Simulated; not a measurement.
All-electron atom: Sn10+ in [Ar] 3d10 4s2 4p(1/2: 1, 3/2: 4) 4d(3/2: 4, 5/2: 1) (not the ground configuration).

Method: Dirac Kohn-Sham, BLYP, spin-unpolarised, spherical densities, finite nucleus; Fermi nuclear charge, rms radius 4.6519 fm; computed with a radial shooting solver on a logarithmic mesh with Libxc functionals.

Energy parts (eV):
part                       energy
total                 -167214.160
kinetic                176117.673
electron-nucleus      -398105.685
Hartree                 59098.557
exchange-correlation    -4324.704

Orbitals (lengths in bohr, moments of r in powers of bohr; <r^-3> diverges for s and p1/2):
| orbital | occ. | eigenvalue (eV) | <1/r> | <r^-3> | <r^4> |
|---|---|---|---|---|---|
| 1s1/2 | 2 | -29198.72 | 53.09 | - | 3.406e-06 |
| 2s1/2 | 2 | -4576.246 | 12.31 | - | 0.0005906 |
| 2p1/2 | 2 | -4288.596 | 12.30 | - | 0.0003805 |
| 2p3/2 | 4 | -4057.762 | 11.45 | 4304 | 0.0004472 |
| 3s1/2 | 2 | -1038.945 | 4.361 | - | 0.02620 |
| 3p1/2 | 2 | -922.1418 | 4.271 | - | 0.02534 |
| 3p3/2 | 4 | -879.7586 | 4.064 | 805.6 | 0.02873 |
| 3d3/2 | 4 | -673.5379 | 3.913 | 126.9 | 0.02426 |
| 3d5/2 | 6 | -664.7548 | 3.860 | 118.4 | 0.02523 |
| 4s1/2 | 2 | -313.2129 | 1.793 | - | 0.6838 |
| 4p1/2 | 1 | -272.4421 | 1.700 | - | 0.8194 |
| 4p3/2 | 4 | -263.5985 | 1.639 | 169.3 | 0.9106 |
| 4d3/2 | 4 | -196.7800 | 1.452 | 22.30 | 1.391 |
| 4d5/2 | 1 | -195.2546 | 1.438 | 20.78 | 1.433 |

The highest occupied level is 4d5/2 at -195.25 eV. Summed over all electrons, <r^2> = 12.37 bohr^2, which gives a Langevin (diamagnetic) susceptibility term of -9.8 x 10^-6 cm^3/mol. The electron density at the nucleus is 1.912e+05 e/bohr^3. The density falls to 0.001 e/bohr^3 at r = 2.18 bohr.

Run time: the run behind this took 0.14 s (wall time) on one thread (processor not recorded).
